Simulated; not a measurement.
Results of a calculation; reference values are marked as such.
Correlation energies from several functionals, in hartree. Species: Ca [Ar] 4s2; Ar3+ [Ne] 3s2 3p3; Os3+ [Xe] 4f14 5d5. Code: a radial shooting solver on a logarithmic mesh with Libxc functionals. Model: non-relativistic Kohn-Sham, exchange-only LDA, spin-polarised, spherical densities, point nucleus. Every spin shell is full or empty, so the densities are truly spherical. Functionals are evaluated on that one density, not self-consistently.

| functional | Ca | Ar3+ | Os3+ |
|---|---|---|---|
| PW92 | -1.5741 | -1.2290 | -7.6514 |
| VWN5 | -1.5811 | -1.2354 | -7.6839 |
| Chachiyo | -1.5467 | -1.2047 | -7.5635 |
| P86 | -0.88678 | -0.64448 | -5.0159 |
| PW91 | -0.84404 | -0.62490 | -4.8011 |
| AM05 | -1.4300 | -1.1147 | -7.2088 |
| TPSS | -0.77658 | -0.56931 | -4.4633 |
| revTPSS | -0.79664 | -0.58274 | -4.4988 |
| SCAN | -0.77219 | -0.56399 | -4.5035 |
| Tao-Mo | -0.71437 | -0.51721 | -4.3647 |

Cost: 3 timed runs behind this took 0.13 to 0.3 s of wall time each, on one thread (processor not recorded).
